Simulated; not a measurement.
Problem. The mean radii <r> (bohr) of the occupied orbitals of an atom or ion are listed with their occupations. All-electron calculation, Dirac Kohn-Sham, B86b exchange with PBE correlation, spin-unpolarised, spherical densities, finite nucleus; Fermi nuclear charge, rms radius of each element as measured or else 0.836 A^(1/3) + 0.57 fm. Program: a radial shooting solver on a logarithmic mesh with Libxc functionals.

orbital  occ.      <r>
1s1/2       2  0.01529
2s1/2       2  0.06359
2p1/2       2  0.05196
2p3/2       4  0.06126
3s1/2       2   0.1653
3p1/2       2   0.1559
3p3/2       4   0.1728
3d3/2       4   0.1498
3d5/2       6   0.1548
4s1/2       2   0.3631
4p1/2       2   0.3632
4p3/2       4   0.3982
4d3/2       4   0.4000
4d5/2       6   0.4110
4f5/2       6   0.4149
4f7/2       8   0.4208
5s1/2       2   0.7895
5p1/2       2   0.8347
5p3/2       4   0.9200
5d3/2       4    1.098
5d5/2       6    1.134
6s1/2       2    1.888
6p1/2       1    2.181
6p3/2       2    2.428

Name the element and its charge. Open shells, if any, are shared by 2j + 1.

Solution. Z = 85, astatine, charge +2: At2+ in [Hg] 6p3. The 1s radius gives Z: for a bare nucleus <r> = (2 gamma + 1)/(2Z) with gamma = sqrt(1 - (Z/c)^2), 0.01511 bohr for Z = 85, and screening makes it slightly larger (0.01529 here). The occupations add up to 83, and the charge is Z minus that.

The calculation behind this took 0.09 s on one thread (processor not recorded).
